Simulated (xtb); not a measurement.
phosphoric acid (H3O4P), singlet, geometry from GFN2-xTB, atoms displaced at random by about 0.06 Å a coordinate; xtb 6.7.1 with GFN2-xTB.

A correct input:

Here is a job for xtb.
```
$ xtb mol.xyz --gfn 2 --chrg 0 --uhf 0 --opt --json

# file mol.xyz
8

O      0.41242660     0.09834571     1.47455094
P      0.09660357    -0.00741838    -0.13613058
O      1.21511692    -0.04935785    -1.09445348
O     -0.89068814    -1.18769584    -0.13455050
O     -0.90217709     1.21036149    -0.18731147
H      1.25296377     0.71587452     1.62841933
H     -0.31402618    -2.00583541    -0.30184369
H     -1.18305566     1.46212505    -1.16760775
```

It converges to -20.45843 Eh.

Edit:
```diff
-$ xtb mol.xyz --gfn 2 --chrg 0 --uhf 0 --opt --json
+$ xtb mol.xyz --gfn 2 --chrg 0 --uhf 0 --opt --solvent --json
```

Question: What happens when this is run?

Answer: An option is misspelt. The program ignores the option; the run is otherwise unchanged.

Edit:
```diff
-$ xtb mol.xyz --gfn 2 --chrg 0 --uhf 0 --opt --json
+$ xtb mol.xyz --gfn 3 --chrg 0 --uhf 0 --opt --json
```

Question: What happens when this is run?

Answer: --gfn 3 names no method. The program accepts it and gives the same energy as the correct input, -20.45843 Eh, so here the slip does no harm.

Edit:
```diff
-$ xtb mol.xyz --gfn 2 --chrg 0 --uhf 0 --opt --json
+$ xtb mol.xyz --gfn 2 --chrg 0 --uhf 0 --opt --alpb c2 --json
```

Question: Predict the outcome of the edited job.

Answer: The solvent name is misspelt. The program stops before any SCF cycle: `-1- solv_model_loadInternalParam: solvent: 'c2' is not parametrized`.
